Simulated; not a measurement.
The gradient vanishes at this geometry of SnH3Cl.

```xyz
5

Sn     0.0000     0.2219     0.0000
H      1.7249     0.0179     0.0000
H      0.0000     2.0181     0.0000
H     -1.7249     0.0179     0.0000
Cl     0.0000    -2.2758     0.0000
```
Charge 0, spin multiplicity 1.

Problem. Is this stationary point a minimum or a saddle point for PBE/def2-TZVP with def2 ECPs, restricted? Give the evidence from the Hessian.

Solution. First-order saddle, 843i cm⁻¹. Vibrational wavenumbers (cm⁻¹): 843i, 260, 477, 555, 788, 892, 1613, 1738, 1805. The lowest imaginary mode moves mainly H3, H2, H4. Stepping along it and relaxing lowers the energy by 2.22 eV: the bonds are kept, in a shape that is tetrahedral (that point against this one: Cl–Sn 2.36 against 2.50 Å; H–Sn 1.71 against 1.74/1.80 Å; corresponding bond angles differing by up to 74°), and the point group is then C3v (minimum).
